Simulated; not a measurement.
Start from `[SiH3]C1=NC1` and change one atom or group to get `CC1=NC1`.

PBE0-D4/def2-TZVP geometries, multiplicity 1.

```csv
property,`[SiH3]C1=NC1`
"ideal-gas entropy at 298 K and 1 bar (rigid rotor, harmonic PBE0-D4/def2-TZVP) / J/(mol·K)",305
size of the dipole moment (PBE/def2-TZVPP) / D,2.01
LUMO energy (ωB97M-V/def2-TZVPP) / eV,1.10
HOMO–LUMO gap (PBE/def2-TZVPP) / eV,4.15
size of the dipole moment (B3LYP/def2-TZVPP) / D,2.12
zero-point energy (PBE0-D4/def2-TZVP) / kJ/mol,159.9
```

(1) Give the same properties after the change, and the shifts. (Estimate.)

## Answers

(1) The program gave:
| property | `CC1=NC1` | shift |
| --- | --- | --- |
| ideal-gas entropy at 298 K and 1 bar (rigid rotor, harmonic PBE0-D4/def2-TZVP) / J/(mol·K) | 281 | -24 |
| size of the dipole moment (PBE/def2-TZVPP) / D | 2.66 | 0.65 |
| LUMO energy (ωB97M-V/def2-TZVPP) / eV | 2.34 | 1.24 |
| HOMO–LUMO gap (PBE/def2-TZVPP) / eV | 5.11 | 0.96 |
| size of the dipole moment (B3LYP/def2-TZVPP) / D | 2.74 | 0.62 |
| zero-point energy (PBE0-D4/def2-TZVP) / kJ/mol | 193.4 | 33.5 |

With PBE0 the HOMO rises by 0.05 eV and the LUMO rises by 1.16 eV, so the gap widens by about 1.11 eV. PBE moves the HOMO by 0.11 eV and ωB97M-V by 0.00 eV. Dipoles are sizes alone; their direction can turn.

B3LYP here is the variant with VWN-RPA as its local correlation; programs differ in this.

Positive LUMOs are unbound, so they and the gaps depend on the basis.

Wall-clock times of runs on species here (9 atoms): PBE0-D4/def2-TZVPP single point (2 runs), 1.7 to 2.4 s each; B97M-V/def2-TZVPP single point (2 runs), 4.2 to 8.5 s each; wB97M-V/def2-TZVPP single point (2 runs), 6 to 9 s each; PBE0-D4/def2-TZVP relaxation (2 runs), 11 to 17 s each; PBE0-D4/def2-TZVP vibrational analysis (2 runs), 68 to 93 s each. They ran on 2 threads of Arm Neoverse V1 or Intel Xeon 6975P-C. The hosts were shared, and the program was a development build.
